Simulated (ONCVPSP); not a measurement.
**Building the ONCV potential for lead (Pb) (PBEsol, scalar-relativistic).**

```
Element                 : lead
Generator               : ONCVPSP 4.0.1
Type                    : optimised norm-conserving Vanderbilt (ONCV)
Functional              : PBEsol
Relativity              : scalar-relativistic
Frozen core             : [Xe] 4f14 5d10
Valence charge          : 4
Reference configuration : 6s2 6p2
Partial waves           : 6s: rc 1.70 bohr, ncon 5, nbas 8, qcut 3.9 1/bohr, 2 projectors, debl 3 Ha; 6p: rc 1.95 bohr, ncon 4, nbas 7, qcut 4.5 1/bohr, 2 projectors, debl 3.8 Ha; d scattering state at 0.28 Ha: rc 1.55 bohr, ncon 4, nbas 8, qcut 5.7 1/bohr, 2 projectors, debl 2.5 Ha
Local potential         : polynomial inside 1.00 bohr (lpopt 5, dvloc0 0 Ha)
Core correction         : Teter function, fcfact 2.25, rcfact 1.35
```

Problem. Does this generation succeed?

Solution. No. ONCVPSP 4.0.1 stopped with "ERROR pspot: first pseudo wave function has node, program will stop": the optimised pseudo-wave of the first projector has a node, so the radial equation cannot be inverted for a potential. It happened in the s channel.

Time and hardware: the ONCVPSP run behind this lasted 0.48 s of wall time on one thread (processor not recorded).
